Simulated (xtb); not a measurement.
xtb input (GFN1-xTB):

```bash
xtb mol.xyz --gfn 1 --sp --chrg -1 --uhf 0
```
mol.xyz:
```
9

C      0.12771001    -1.49244462     0.03666819
C      1.19455743    -0.57703904     0.10064838
N      1.12287678     0.77294613     0.07079053
C     -0.10832032     1.26585287    -0.03110101
N     -1.23750981     0.56667825    -0.10370404
C     -1.07880201    -0.77570185    -0.06741260
H      2.22337086    -0.94106881     0.18492451
H     -0.20130563     2.35249764    -0.05779902
H     -2.03050470    -1.31280364    -0.12954863
```

Output:

```
           -------------------------------------------------
          |                Calculation Setup                |
           -------------------------------------------------

           -------------------------------------------------
          |                 G F N 1 - x T B                 |
           -------------------------------------------------

        Reference                      10.1021/acs.jctc.7b00118
      * Hamiltonian:
        H0-scaling (s, p, d)           1.850000    2.250000    2.000000
        zeta-weighting                 0.000000
      * Dispersion:
        s8                             2.400000
        a1                             0.630000
        a2                             5.000000
        s9                             0.000000
      * Repulsion:
        kExp                           1.500000
        rExp                           1.000000
      * Coulomb:
        alpha                          2.000000
        third order                    atomic
        anisotropic                    false
      * Halogen bond correction:
        rad-scale                      1.300000
        damping                        0.440000

          ...................................................
          :                      SETUP                      :
          :.................................................:
          :  # basis functions                  30          :
          :  # atomic orbitals                  30          :
          :  # shells                           18          :
          :  # electrons                        30          :
          :  # halogen bonds                     0          :
          :  max. iterations                   250          :
          :  Hamiltonian                  GFN1-xTB          :
          :  restarted?                      false          :
          :  GBSA solvation                  false          :
          :  PC potential                    false          :
          :  electronic temp.          300.0000000     K    :
          :  accuracy                    1.0000000          :
          :  -> integral cutoff          0.2500000E+02      :
          :  -> integral neglect         0.1000000E-07      :
          :  -> SCF convergence          0.1000000E-05 Eh   :
          :  -> wf. convergence          0.2000000E-04 e    :
          :  Broyden damping             0.4000000          :
          :  net charge                         -1          :
          :  unpaired electrons                  0          :
          ...................................................

 iter      E             dE          RMSdq      gap      omega  full diag
   1    -16.7200625 -0.167201E+02  0.969E+00    3.11       0.0  T
   2    -16.7667795 -0.467170E-01  0.559E+00    2.08       1.0  T
   3    -16.7645292  0.225034E-02  0.154E+00    2.03       1.0  T
   4    -16.7690769 -0.454773E-02  0.256E-01    2.00       1.0  T
   5    -16.7697059 -0.629026E-03  0.311E-02    2.04       1.1  T
   6    -16.7697110 -0.509911E-05  0.639E-03    2.04       5.2  T
   7    -16.7697112 -0.116889E-06  0.522E-04    2.04      63.9  T
   8    -16.7697112 -0.505537E-09  0.290E-04    2.04     114.8  T
   9    -16.7697112 -0.396934E-09  0.306E-05    2.04    1087.9  T
  10    -16.7697112 -0.177991E-11  0.271E-05    2.04    1229.1  T

   *** convergence criteria satisfied after 10 iterations ***

         #    Occupation            Energy/Eh            Energy/eV
      -------------------------------------------------------------
         1        2.0000           -0.5434583             -14.7883
       ...           ...                  ...                  ...
         9        2.0000           -0.2883992              -7.8477
        10        2.0000           -0.2717113              -7.3936
        11        2.0000           -0.2505240              -6.8171
        12        2.0000           -0.2355651              -6.4101
        13        2.0000           -0.2049513              -5.5770
        14        2.0000           -0.1868138              -5.0835
        15        2.0000           -0.1331690              -3.6237 (HOMO)
        16                         -0.0581740              -1.5830 (LUMO)
        17                         -0.0414655              -1.1283
        18                          0.0719996               1.9592
        19                          0.0866184               2.3570
        20                          0.1075891               2.9276
       ...                                ...                  ...
        30                          0.7120772              19.3766
      -------------------------------------------------------------
                  HL-Gap            0.0749950 Eh            2.0407 eV
             Fermi-level           -0.0956715 Eh           -2.6034 eV

 SCC (total)                   0 d,  0 h,  0 min,  0.007 sec
 SCC setup                      ...        0 min,  0.000 sec (  1.184%)
 Dispersion                     ...        0 min,  0.000 sec (  0.556%)
 classical contributions        ...        0 min,  0.000 sec (  0.195%)
 integral evaluation            ...        0 min,  0.002 sec ( 24.289%)
 iterations                     ...        0 min,  0.002 sec ( 22.565%)
 molecular gradient             ...        0 min,  0.003 sec ( 49.443%)
 printout                       ...        0 min,  0.000 sec (  1.632%)

         :::::::::::::::::::::::::::::::::::::::::::::::::::::
         ::                     SUMMARY                     ::
         :::::::::::::::::::::::::::::::::::::::::::::::::::::
         :: total energy             -16.572466365136 Eh    ::
         :: gradient norm              0.025449417858 Eh/a0 ::
         :: HOMO-LUMO gap              2.040717609731 eV    ::
         ::.................................................::
         :: SCC energy               -16.769711164166 Eh    ::
         :: -> electrostatic           0.149962907152 Eh    ::
         :: repulsion energy           0.200553833404 Eh    ::
         :: dispersion energy         -0.003309034374 Eh    ::
         :: halogen bond corr.         0.000000000000 Eh    ::
         :: add. restraining           0.000000000000 Eh    ::
         :: total charge              -1.000000000000 e     ::
         :::::::::::::::::::::::::::::::::::::::::::::::::::::

           -------------------------------------------------
          |                Property Printout                |
           -------------------------------------------------

    * Orbital Energies and Occupations

         #    Occupation            Energy/Eh            Energy/eV
      -------------------------------------------------------------
         1        2.0000           -0.5434583             -14.7883
       ...           ...                  ...                  ...
         3        2.0000           -0.4258152             -11.5870
         4        2.0000           -0.3979199             -10.8280
         5        2.0000           -0.3826230             -10.4117
         6        2.0000           -0.3622501              -9.8573
         7        2.0000           -0.3257747              -8.8648
         8        2.0000           -0.3049660              -8.2985
         9        2.0000           -0.2883992              -7.8477
        10        2.0000           -0.2717113              -7.3936
        11        2.0000           -0.2505240              -6.8171
        12        2.0000           -0.2355651              -6.4101
        13        2.0000           -0.2049513              -5.5770
        14        2.0000           -0.1868138              -5.0835
        15        2.0000           -0.1331690              -3.6237 (HOMO)
        16                         -0.0581740              -1.5830 (LUMO)
Note: The following floating-point exceptions are signalling: IEEE_DENORMAL
normal termination of xtb
        17                         -0.0414655              -1.1283
        18                          0.0719996               1.9592
        19                          0.0866184               2.3570
        20                          0.1075891               2.9276
        21                          0.1185099               3.2248
        22                          0.4111575              11.1882
        23                          0.4159731              11.3192
        24                          0.4406966              11.9920
        25                          0.4855357              13.2121
        26                          0.5318340              14.4719
       ...                                ...                  ...
        30                          0.7120772              19.3766
      -------------------------------------------------------------
                  HL-Gap            0.0749950 Eh            2.0407 eV
             Fermi-level           -0.0956715 Eh           -2.6034 eV

  Mulliken/CM5 charges         n(s)   n(p)   n(d)
     1C    -0.54861 -0.54619   1.378  3.171  0.000
     2C     0.18798  0.21553   1.032  2.780  0.000
     3N    -0.44408 -0.62851   1.572  3.872  0.000
     4C     0.26105  0.36623   0.974  2.765  0.000
     5N    -0.44408 -0.62851   1.572  3.872  0.000
     6C     0.18798  0.21553   1.032  2.780  0.000
     7H    -0.07146 -0.00595   1.071  0.000  0.000
     8H    -0.05732  0.01783   1.057  0.000  0.000
     9H    -0.07146 -0.00595   1.071  0.000  0.000

Wiberg/Mayer (AO) data.
largest (>0.10) Wiberg bond orders for each atom

 ---------------------------------------------------------------------------
     #   Z sym  total        # sym  WBO       # sym  WBO       # sym  WBO
 ---------------------------------------------------------------------------
     1   6 C    3.077 --     2 C    1.420     6 C    1.420     4 C    0.113
     2   6 C    3.948 --     1 C    1.420     3 N    1.364     7 H    0.976
     3   7 N    3.003 --     4 C    1.423     2 C    1.364
     4   6 C    3.967 --     3 N    1.423     5 N    1.423     8 H    0.972
                             1 C    0.113
     5   7 N    3.003 --     4 C    1.423     6 C    1.364
     6   6 C    3.948 --     1 C    1.420     5 N    1.364     9 H    0.976
     7   1 H    1.043 --     2 C    0.976
     8   1 H    1.031 --     4 C    0.972
     9   1 H    1.043 --     6 C    0.976
 ---------------------------------------------------------------------------

Topologies differ in total number of bonds
Writing topology from bond orders to xtbtopo.mol

 dipole moment from electron density (au)
     X       Y       Z
  -0.0966   1.1290  -0.0277  total (Debye):    2.881

           -------------------------------------------------
          | TOTAL ENERGY              -16.572466365136 Eh   |
          | GRADIENT NORM               0.025449417858 Eh/α |
          | HOMO-LUMO GAP               2.040717609731 eV   |
           -------------------------------------------------

------------------------------------------------------------------------
------------------------------------------------------------------------
 total:
 SCF:
```
